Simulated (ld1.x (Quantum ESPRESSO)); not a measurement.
# lutetium (Lu) PAW: all-electron and pseudo phase curves

Lu, PAW, made with ld1.x (Quantum ESPRESSO) 7.5 (PBEsol, scalar-relativistic). Core [Kr] 4d10, reference 4f14 5s2 5p6 5d1 6s2 6p0. Waves: 5s (bound): rcut 1.50, rcutus 1.95 bohr; 6s (bound): rcut 1.50, rcutus 1.95 bohr; 5p (bound): rcut 1.90, rcutus 2.20 bohr; 6p (bound, empty): rcut 1.90, rcutus 2.20 bohr; 5d (bound): rcut 2.80, rcutus 3.70 bohr; 5d channel at 2 Ry: rcut 2.80, rcutus 3.70 bohr; 4f (bound): rcut 0.85, rcutus 1.05 bohr; 4f channel at 3.95 Ry: rcut 0.85, rcutus 1.05 bohr. Local part: all-electron potential smoothed inside 1.15 bohr (lloc = -1). Core correction: a·sin(br)/r model core, default radius (ld1.x builds one for every PAW set, though the input has nlcc=.false.). Augmentation charge: BESSEL, radius 0.90 bohr.

The phase is arctan(r·u′/u) with u = r·R(r), unwrapped; energies in Ry, scanned from -6 to 5 Ry. A pole is an energy at which the radial function vanishes at the test radius. The pseudo phase is shifted by a multiple of π to meet the all-electron one at the reference energy, and phase errors are pseudo minus all-electron; the curves can meet again beyond the range given. Levels narrower than the energy grid can be missing from the lists of poles. Where the grid stepped over a known ghost or core level, its pole and its step of π were put in at the level’s energy.

```
channel  radius (bohr)  reference energy (Ry)  poles, all-electron      poles, pseudo  unbroken range about the reference energy with phases within 0.05 rad  phase error 1 Ry above the reference energy (rad)
      s           3.98                  -0.34           0.24, 3.78  -5.89, 0.24, 3.86                                                            -5.9 to 1.7                                             +0.001
      d           3.98                  -0.13           0.07, 2.48   0.07, 2.47, 4.79                                                              below 0.9                                             -0.049
      f           3.98                  -0.71           1.88, 4.86         1.88, 4.86                                                        the whole range                                             +0.000
```

Note: ghost state, extra bound levels that the all-electron valence spectrum of the same l lacks: s at -80.1 eV (p not tested). A true bound ghost makes a file unfit for plane-wave use. Its overlap operator is not positive definite in a basis up to 400 Ry (lowest eigenvalue p -0.31), so the file is unfit for use: the generalised eigenproblem breaks down once the basis is large enough, and its test numbers describe a broken file.

Phases in the f channel:

```tsv
E (Ry)	all-electron	pseudo
-6.00	1.471	1.471
-5.48	1.467	1.467
-4.96	1.462	1.462
-4.44	1.456	1.456
-3.92	1.450	1.450
-3.40	1.442	1.442
-2.88	1.432	1.432
-2.36	1.419	1.419
-1.84	1.403	1.403
-1.32	1.380	1.380
-0.80	1.341	1.341
-0.28	1.286	1.286
0.24	1.133	1.133
0.76	0.282	0.282
1.28	-1.292	-1.292
1.80	-1.549	-1.548
2.32	-1.684	-1.684
2.84	-1.946	-1.946
3.36	-4.044	-4.043
3.88	-4.554	-4.554
4.40	-4.660	-4.660
4.92	-4.718	-4.718
```

Timing: the calculation behind this took 4.8 s of wall time on one thread (processor not recorded).
